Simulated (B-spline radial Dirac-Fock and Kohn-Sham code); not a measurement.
Electron-impact ionisation of In⁺

System: In⁺ in the configuration 1s2 2s2 2p6 3s2 3p6 3d10 4s2 4p6 4d10 5s2.

Method: the relativistic binary-encounter-Bethe (RBEB) model with Dirac-Fock orbital kinetic energies; direct ionisation only. Computed with a radial atomic solver. For shells bound by less than 100 eV the term U + B of the denominator is divided by n when n is 3 or more, and by 2 for n = 1, 2 in singly charged ions. Excitation-autoionisation and multiple ionisation are left out; it is a semi-empirical estimate, least reliable for totals near the maximum.

Orbital inputs (open shells are filled statistically over j, and the NIST value is set on the highest orbital of the configuration average):

```csv
subshell,N,B (eV),source of B,U (eV)
1s,2,28110.5,Dirac-Fock −ε,35367.6
2s,2,4305.0,Dirac-Fock −ε,7584.6
2p1/2,2,4002.9,Dirac-Fock −ε,7528.0
2p3/2,4,3791.0,Dirac-Fock −ε,6770.3
3s,2,862.0,Dirac-Fock −ε,2147.7
3p1/2,2,738.8,Dirac-Fock −ε,2066.8
3p3/2,4,699.4,Dirac-Fock −ε,1904.7
3d3/2,4,484.0,Dirac-Fock −ε,1765.4
3d5/2,6,476.0,Dirac-Fock −ε,1725.9
4s,2,151.9,Dirac-Fock −ε,528.6
4p1/2,2,109.5,Dirac-Fock −ε,463.8
4p3/2,4,102.5,Dirac-Fock −ε,428.7
4d3/2,4,35.48,Dirac-Fock −ε,287.7
4d5/2,6,34.52,Dirac-Fock −ε,278.8
5s,2,18.87,NIST ionisation energy,58.79
```

Q: What cross sections does the model give, and where is the maximum?

A: On this grid the total peaks at 100 eV with 1.68 × 10⁻¹⁶ cm², about 5.3 times the lowest threshold.

```
T (eV)  total (b)  K shell (b)  L shell (b)  M shell (b)  N shell (b)  O shell (b)
    20   6.11e+06            –            –            –            –     6.11e+06
    30   5.04e+07            –            –            –            –     5.04e+07
    40   8.46e+07            –            –            –     1.26e+07     7.20e+07
    50   1.17e+08            –            –            –     3.56e+07     8.15e+07
    70   1.52e+08            –            –            –     6.65e+07     8.56e+07
   100   1.68e+08            –            –            –     8.76e+07     8.07e+07
   150   1.67e+08            –            –            –     9.76e+07     6.94e+07
   200   1.57e+08            –            –            –     9.71e+07     6.00e+07
   300   1.36e+08            –            –            –     8.89e+07     4.71e+07
   500   1.06e+08            –            –        11300     7.24e+07     3.32e+07
  1000   6.89e+07            –            –       277000     4.89e+07     1.97e+07
  2000   4.23e+07            –            –       490000     3.05e+07     1.13e+07
  3000   3.11e+07            –            –       525000     2.25e+07     8.06e+06
  5000   2.09e+07            –         1230       493000     1.51e+07     5.25e+06
 10000   1.19e+07            –         4570       377000     8.64e+06     2.92e+06
 15000   8.58e+06            –         5480       303000     6.20e+06     2.07e+06
 20000   6.79e+06            –         5640       255000     4.90e+06     1.62e+06
 30000   4.90e+06         1.57         5390       197000     3.53e+06     1.16e+06
 50000   3.29e+06         16.8         4640       140000     2.37e+06       773000
100000   2.00e+06         30.6         3490        89800     1.44e+06       466000
200000   1.32e+06         35.2         2640        61600       951000       306000
300000   1.10e+06         36.1         2320        52100       790000       254000
 1e+06     845000         41.5         2020        41800       607000       193000
```
